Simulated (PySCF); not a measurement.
Job file and geometry (Å, from GFN2-xTB) of an NMR shielding run on `C#C[SiH2]O[Si@H](OC)[O][GeH3]`, C3H10GeO3Si2, GIAO PBE0/pcSseg-1 NMR shielding, non-relativistic, gas phase in PySCF 2.14.0, density-fitted response routines; density fitting, a coarse starting grid and PySCF grid level 2 are the driver's defaults:

```
$ OMP_NUM_THREADS=1 python probes_run.py task.json out

{"job": {"kind": "nmr", "xc": "PBE0", "basis": "pcSseg-1"}, "charge": 0, "multiplicity": 1}
C      2.458231    -1.244067     1.637607
C      2.489278    -0.865345     0.495536
Si     2.447045    -0.274888    -1.264939
O      1.031667     0.440741    -1.601226
Si    -0.554310     0.430890    -1.342297
O     -0.834706     1.843123    -0.608463
C     -1.990193     2.172839     0.095337
O     -1.056108    -0.826463    -0.454098
Ge    -1.059778    -1.486831     1.148157
H      2.466248    -1.571332     2.639517
H      3.430691     0.785481    -1.470477
H      2.571425    -1.439916    -2.145479
H     -1.234695     0.248224    -2.610086
H     -1.760916     3.009554     0.756426
H     -2.787890     2.462055    -0.593389
H     -2.339263     1.321602     0.694170
H     -0.497267    -0.500501     2.129251
H     -2.520543    -1.742075     1.413445
H     -0.268718    -2.753840     1.073545
```

Problem. What does the program print?

Solution. 
```
coarse grid: 76040 points
cycle   1  E = -3000.6365527225  dE =  6.060e-01  |g| = 1.479e+00  |ddm| = 4.204e+00
cycle   2  E = -3000.2141043458  dE =  4.224e-01  |g| = 2.081e+00  |ddm| = 2.360e+00
cycle   3  E = -3000.9220692006  dE = -7.080e-01  |g| = 2.585e-01  |ddm| = 1.664e+00
cycle   4  E = -3000.9326815196  dE = -1.061e-02  |g| = 1.062e-01  |ddm| = 2.338e-01
cycle   5  E = -3000.9340993571  dE = -1.418e-03  |g| = 5.427e-02  |ddm| = 9.415e-02
cycle   6  E = -3000.9347788910  dE = -6.795e-04  |g| = 1.015e-02  |ddm| = 3.838e-02
cycle   7  E = -3000.9347976367  dE = -1.875e-05  |g| = 4.166e-03  |ddm| = 9.346e-03
cycle   8  E = -3000.9348008935  dE = -3.257e-06  |g| = 9.265e-04  |ddm| = 3.094e-03
final grid: 157864 points
cycle   9  E = -3000.9348482509  dE =  1.184e-07  |g| = 1.322e-03  |ddm| = 1.853e-03
cycle  10  E = -3000.9348476124  dE =  6.385e-07  |g| = 2.236e-03  |ddm| = 2.139e-03
cycle  11  E = -3000.9348485263  dE = -9.140e-07  |g| = 3.033e-04  |ddm| = 1.436e-03
cycle  12  E = -3000.9348485463  dE = -1.998e-08  |g| = 6.008e-05  |ddm| = 2.150e-04
cycle  13  E = -3000.9348485471  dE = -7.867e-10  |g| = 1.109e-05  |ddm| = 4.635e-05
converged SCF energy = -3000.9348485471

GIAO shielding tensors (ppm)
atom      isotropic    diamagn.    paramagn.     s11        s22        s33       span
  0 C       81.983     262.053    -180.071     -1.413      5.105    242.256    243.669
  1 C       93.794     265.109    -171.315     -4.778      6.108    280.053    284.831
  2 Si     406.628     880.880    -474.252    367.411    396.365    456.107     88.696
  3 O      267.662     403.191    -135.529    236.247    266.468    300.271     64.023
  4 Si     417.807     884.831    -467.024    408.538    412.893    431.989     23.451
  5 O      300.878     400.393     -99.515    236.371    315.174    351.089    114.718
  6 C      135.520     243.907    -108.387    109.882    113.607    183.071     73.189
  7 O      311.743     407.462     -95.719    278.163    325.221    331.844     53.681
  8 Ge    1416.365    2759.621   -1343.256   1307.403   1336.505   1605.188    297.786
  9 H       29.628      33.997      -4.369     24.199     26.024     38.661     14.462
 10 H       26.625      27.849      -1.224     22.809     24.707     32.360      9.551
 11 H       26.489      28.449      -1.960     23.117     24.483     31.866      8.749
 12 H       27.416      30.833      -3.417     23.691     24.295     34.262     10.572
 13 H       27.730      29.166      -1.436     23.609     25.105     34.476     10.866
 14 H       27.865      27.817       0.048     23.382     25.187     35.027     11.645
 15 H       27.880      31.819      -3.939     22.136     28.715     32.788     10.652
 16 H       26.301      33.663      -7.362     20.915     22.482     35.505     14.590
 17 H       26.546      29.920      -3.374     19.448     22.178     38.012     18.564
 18 H       26.436      31.644      -5.208     20.021     22.420     36.865     16.844
```

Relativistic effects, spin–orbit coupling among them, are left out; they matter for Ge and for the light atoms bonded to it.

Size and cost of the density-fitted run: 241 basis functions, 57 s wall time on 1 thread of an Arm Neoverse V1, shared host; peak memory 1.1 GiB.
